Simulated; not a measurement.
Reactions of C2H7FOSeSi (`CO[SiH](F)[Se]C`).

Computed with an electronic-structure code on PBE0-D4/def2-TZVP structures; ΔE is electronic, products minus reactants. CBS: MP2 limit from def2 TZ/QZ plus the TZ coupled-cluster correction, frozen cores. This one scheme is used for every species. For As, Se outer-core shells are correlated without core-valence functions, which leaves a few kJ/mol of doubt a bond. Scalar relativity is left out up to krypton. Each species was taken in one conformer, which may not be the lowest.

Task: Order these by ΔE at CCSD(T)/CBS, lowest first. (An estimate is asked.)
A. `CO[SiH](F)[Se]C` + `C#CB(Cl)Cl` → `C#C[SiH](F)OC` + `C[Se]B(Cl)Cl`
B. `CO[SiH](F)[Se]C` + H₂O → `CO[SiH](O)F` + `C[SeH]`
C. `CO[SiH](F)[Se]C` + `C#C[SiH](F)OC` → `CO[Si@H](F)C#C[Si@@H](F)OC` + `C[SeH]`
D. `CO[SiH](F)[Se]C` + H₂ → `CO[SiH2][Se]C` + H–F
E. `CO[SiH](F)[Se]C` → `CO[Si](C)(F)[SeH]`
F. `CO[SiH](F)[Se]C` + `Cl[SiH]1[CH2][AlH]1` → `CO[SiH2][Se]C` + `F[Si]1(Cl)[CH2][AlH]1`
G. `CO[SiH](F)[Se]C` + `CC=O` → `C[Se]C(C)=O` + `CO[SiH2]F`
H. `CO[SiH](F)[Se]C` + `[AsH3]` → `C[Se][AsH2]` + `CO[SiH2]F`

Result: E (-14.6 kcal/mol), B (-12.7 kcal/mol), A (-3.2 kcal/mol), F (+2.3 kcal/mol), C (+4.9 kcal/mol), H (+7.3 kcal/mol), G (+15.2 kcal/mol), D (+30.3 kcal/mol).

Largest T1 diagnostic: 0.014, for `CC=O`.

Wall-clock times of runs on species here: PBE0-D4/def2-TZVP vibrational analysis (14 runs), 0.15 s to 3.3 min each. They ran on 2 to 4 threads of various Arm Neoverse and Intel Xeon processors (where recorded). Some shared hosts; development build.
